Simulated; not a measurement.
Gas-phase reaction 2 R1 → P1, each structure at its B3LYP-D3(BJ)/def2-TZVP stationary point, reached from a drawn start (curvature not checked).
P1, H4O2 (SMILES O.O) (charge 0, multiplicity 1):
```xyz
6

O      0.9264    -0.1129    -0.8231
H      1.1077     0.7611    -1.1862
H      0.5986    -0.6392    -1.5608
H     -0.4580     0.0280     0.5157
O     -1.2258     0.1470     1.0976
H     -0.9489    -0.1840     1.9569
```
R1: H2O (SMILES O), charge 0, multiplicity 1.

P less R. No zero-point or thermal terms. One arrangement of each flexible species, with no search for the lowest. No counterpoise correction.

Cores are frozen in the correlated methods. CBS(a, b) extrapolates the correlation energy as X⁻³ and adds the Hartree–Fock energy of set b.

Programs: an electronic-structure code (Gaussian basis) for Hartree–Fock, density functionals and correlated methods. All values are computed, each at the level named.

### Question
Predict the reaction energy from SCS-MP2/aug-cc-pVTZ.

### Answer
-20 kJ/mol

### Question
What reaction energy does MP2/CBS(aug-cc-pVTZ, aug-cc-pVQZ) + ΔCCSD(T)/aug-cc-pVTZ give?

### Answer
-21 kJ/mol

### Question
Predict the reaction energy from wB97M-V/def2-TZVPPD.

### Answer
-21 kJ/mol

The program is a quantum-chemistry and plane-wave code.
